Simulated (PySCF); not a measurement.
Dipole response of Ra⁶²⁺ (radium, charge +62)

[Ar] 3d8, high-spin 3F determinant. All numbers are calculated (PySCF 2.14, no relativity, point nucleus, in an uncontracted even-tempered set (16 s from 18 bohr⁻², ratio 2.5; 10 p from 23 bohr⁻², ratio 2.5; 7 d from 23 bohr⁻², ratio 2.5; 4 f from 91 bohr⁻², ratio 2.7; 3 g from 140 bohr⁻², ratio 2.7)). Coupled (time-dependent) response in atomic units; α is the mean over directions.

| method | mean α (bohr³) | C₆ (like pair) | S(−4) |
| --- | --- | --- | --- |
| UHF | 0.001160 | 6.491e-05 | 2.197e-06 |
| PBE0 | 0.001166 | 6.487e-05 | 2.344e-06 |

S(−4) is the Cauchy moment in α(ω) = α(0) + S(−4) ω² + …

Spin-orbit coupling is absent.

α(iu) at PBE0:

| u (hartree) | α(iu) (bohr³) |
| --- | --- |
| 0 | 0.001166 |
| 6.00 | 0.001092 |
| 12.0 | 0.0009507 |
| 24.0 | 0.0007483 |
| 36.0 | 0.0006522 |
| 48.0 | 0.0005969 |
| 60.0 | 0.0005566 |
| 90.0 | 0.0004757 |
| 120 | 0.0004063 |
| 180 | 0.0002947 |
| 300 | 0.0001634 |

A single London oscillator, α(iu) = α/(1 + u²/ω²), gives C₆ = (3/4) ω α². Matching the computed C₆ needs ω = 4 × 6.487e-05 / (3 × 0.001166²) = 63.6 hartree.

For an ion, C₆ is the dispersion term alone; charge-induced terms of lower order in 1/R come first.

A non-relativistic calculation at this Z misses sizeable relativistic shifts. Spin-orbit coupling is strong in this species (close to jj coupling), so the high-spin LS determinant is a model state, not a physical level.
